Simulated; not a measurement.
Consider the redistribution: `C=[CH][Zn][SiH3]` + `BO[SiH2]N` → `B[O][Zn][SiH3]` + `C=C[SiH2]N`.

Gas-phase electronic energies from the program, PBE0-D4/def2-TZVP geometries. CCSD(T)/CBS is the MP2 limit (def2-TZVPP, def2-QZVPP) plus CCSD(T) − MP2 in def2-TZVPP, frozen cores. DFT in def2-TZVPP. B3LYP here is the variant with VWN-RPA as its local correlation; programs differ in this. HSE06 is defined as in plane-wave codes. Scalar relativity is left out up to krypton. Each species was taken in one conformer, which may not be the lowest.

`C=[CH][Zn][SiH3]`:

Cartesian coordinates in Å:
```
C 2.135 -1.093 -0.988
C 1.741 0.023 -0.372
Zn -0.087 0.350 0.185
Si -2.334 0.714 0.852
H 3.167 -1.259 -1.294
H 1.452 -1.906 -1.223
H 2.517 0.768 -0.189
H -2.741 -0.188 1.969
H -2.556 2.112 1.324
H -3.295 0.479 -0.265
```

`BO[SiH2]N`:

Z-matrix (Å, degrees):
```
Si
O 1 1.666
N 1 1.699 2 114.2
H 1 1.483 2 107.5 3 -120.2
H 1 1.479 2 105.2 3 118.4
B 2 1.344 1 132.0 3 114.0
H 3 1.006 1 121.7 2 -78.6
H 3 1.006 1 121.7 2 74.7
H 6 1.205 2 120.2 1 0.3
H 6 1.200 2 118.3 1 -179.6
```

`B[O][Zn][SiH3]`:

```xyz
9

B    -1.321   -1.474    1.950
O    -0.166   -1.337    1.297
Zn    0.326   -0.176    0.010
Si    1.086    1.275   -1.662
H    -1.422   -2.340    2.786
H    -2.269   -0.750    1.725
H     1.412    0.523   -2.903
H     0.044    2.286   -1.987
H     2.310    1.994   -1.216
```

`C=C[SiH2]N`:

Cartesian coordinates in Å:
```
C -1.269 -0.068 -1.244
C -1.141 -0.442 0.026
Si 0.419 -0.178 1.012
N 1.691 0.591 0.158
H -2.182 -0.226 -1.812
H -0.452 0.416 -1.774
H -1.993 -0.924 0.507
H 0.913 -1.504 1.473
H 0.089 0.660 2.198
H 1.678 1.580 -0.026
H 2.246 0.094 -0.518
```

```tsv
level	ΔE (kJ/mol)	difference from CCSD(T)/CBS
PBE-D4	21.5	-1.9
revPBE-D4	19.8	-3.6
BLYP-D4	22.8	-0.6
r2SCAN-D4	23.8	0.4
B97M-V	24.3	0.9
PBE0-D4	23.8	0.4
B3LYP-D4	25.1	1.7
r2SCANh-D4	24.6	1.2
r2SCAN0-D4	25.8	2.4
HSE06-D4	23.8	0.4
BHLYP-D4	27.5	4.1
CAM-B3LYP-D4	26.7	3.3
ωB97X-V	24.5	1.1
ωB97M-V	27.6	4.2
B2PLYP	26.6	3.2
PBE-QIDH	26.2	2.8
PBE	22.5	-0.9
revPBE	22.0	-1.4
BLYP	24.9	1.5
r2SCAN	24.0	0.6
PBE0	24.7	1.3
B3LYP	26.8	3.4
r2SCANh	24.9	1.5
HSE06	24.6	1.2
BHLYP	28.6	5.2
LC-ωPBE	24.6	1.2
RPA@PBE/def2-TZVPP	27.3	3.9
HF/def2-SVP	12.0	-11.4
MP2/def2-SVP	6.7	-16.7
CCSD/def2-SVP	7.1	-16.3
CCSD(T)/def2-SVP	7.0	-16.4
HF/def2-TZVPP	28.9	5.5
SCS-MP2/def2-TZVPP	27.2	3.8
CCSD/def2-TZVPP	27.2	3.8
HF/def2-QZVPP	26.6	3.2
MP2/def2-QZVPP	25.3	1.9
SCS-MP2/def2-QZVPP	24.4	1.0
HF/CBS(def2)	26.3	2.9
MP2/CBS(def2)	24.6	1.2
CCSD/CBS(def2)	23.5	0.1
CCSD(T)/CBS	23.4	0
```

Largest T1 diagnostic among the species: 0.016.

From BLYP to BHLYP (50 % exact exchange), in def2-TZVPP and without D4, ΔE moves by +3.7 kJ/mol. Leaving LDA and LC-ωPBE aside and taking each functional with its dispersion term where it has one, the values spread over 7.7 kJ/mol, from revPBE-D4 to ωB97M-V. At CCSD(T), def2-SVP lies −16.4 kJ/mol from the extrapolated value and def2-TZVPP +3.6 kJ/mol.

CCSD(T)/CBS has its own doubt, a few kJ/mol, so smaller differences from it don't rank the levels.

Wall-clock times of runs on species here (9 to 11 atoms): revPBE-D4/def2-TZVPP single point (4 runs), 1.6 to 4.7 s each on 2 to 4 threads; PBE0-D4/def2-TZVPP single point (4 runs), 2.8 to 6.5 s each on 2 to 4 threads; r2SCAN-D4/def2-TZVPP single point (4 runs), 3.6 to 12 s each on 2 to 4 threads; CCSD(T)/def2-SVP single point (2 runs), 2.9 to 8 s each on 2 threads; wB97M-V/def2-TZVPP single point (4 runs), 9 to 27 s each on 2 to 4 threads; CCSD(T)/def2-TZVPP single point (2 runs), 78 s to 3.6 min each on 2 threads. They ran on various AMD EPYC and Arm Neoverse processors (where recorded). Some hosts were shared, so the times are rough. The program was a development build.
